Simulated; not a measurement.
Reactions of `O[SiH](O)N[SiH2]F`.

Computed with an electronic-structure code on PBE0-D4/def2-TZVP structures; ΔE is electronic, products minus reactants. CCSD(T)/CBS adds triple-zeta CCSD(T) − MP2 to the extrapolated MP2 energy (def2 sets, frozen cores). This one scheme is used for every species. Functionals use def2-TZVPP. For Ge, Mg outer-core shells are correlated without core-valence functions, which leaves a few kJ/mol of doubt a bond. Scalar relativity is left out up to krypton. Each species was taken in one conformer, which may not be the lowest.

| reaction | CCSD(T)/CBS(def2) (kcal/mol) |
| --- | --- |
| `O[SiH](O)N[SiH2]F` + `C=C[SiH3]` → `O[SiH](O)/C=C/[SiH3]` + `N[SiH2]F` | 18.2 |
| `O[SiH](O)N[SiH2]F` + H–F → `O[SiH](O)F` + `N[SiH2]F` | ? |
| `O[SiH](O)N[SiH2]F` + `O[SiH](S)Cl` → `O[SiH](O)S[SiH](O)Cl` + `N[SiH2]F` | ? |
| `O[SiH](O)N[SiH2]F` + `[NH2][GeH3]` → `O[SiH](O)[NH][GeH3]` + `N[SiH2]F` | -1.5 |
| `O[SiH](O)N[SiH2]F` + `N=C=O` → `O=C=N[SiH2]F` + `N[SiH](O)O` | -5.2 |
| `O[SiH](O)N[SiH2]F` + `CC(F)S` → `O[SiH](F)N[SiH2]F` + `CC(O)S` | -7.9 |
| `O[SiH](O)N[SiH2]F` + `O[SiH2]N[SiH](O)F` → `O[SiH](F)N[SiH2]F` + `O[SiH2]N[SiH](O)O` | -0.6 |
| `O[SiH](O)N[SiH2]F` + `[SiH3]S` → `F[SiH2]S[SiH3]` + `N[SiH](O)O` | 2.1 |
| `O[SiH](O)N[SiH2]F` + `BC(=C)SC` → `C[SiH](F)N[SiH](O)O` + `BC(=C)S` | -14.3 |
| `O[SiH](O)N[SiH2]F` + `[F][Mg][SH]` → `O[SiH](F)N[SiH2]F` + `[OH][Mg][SH]` | ? |

Q: Fill in the missing values. (Best estimate.)

A: Computed: `O[SiH](O)N[SiH2]F` + H–F → `O[SiH](O)F` + `N[SiH2]F`: -19.7 kcal/mol; `O[SiH](O)N[SiH2]F` + `O[SiH](S)Cl` → `O[SiH](O)S[SiH](O)Cl` + `N[SiH2]F`: +0.4 kcal/mol; `O[SiH](O)N[SiH2]F` + `[F][Mg][SH]` → `O[SiH](F)N[SiH2]F` + `[OH][Mg][SH]`: +3.4 kcal/mol.

Largest T1 diagnostic: 0.018, for `N=C=O`.

Wall times of runs on species here (2 to 15 atoms): PBE0-D4/def2-TZVPP single point (25 runs), 0.15 to 29 s each on 2 to 4 threads, plus one NVIDIA H100 GPU for 8 of the runs; PBE0-D4/def2-TZVP vibrational analysis (17 runs), 1.2 s to 8.5 min each on 2 to 4 threads, plus one NVIDIA H100 GPU for one of the runs. They ran on various AMD EPYC, Arm Neoverse and Intel Xeon processors (where recorded). Some hosts and some GPUs were shared with other jobs. The program was a development build.
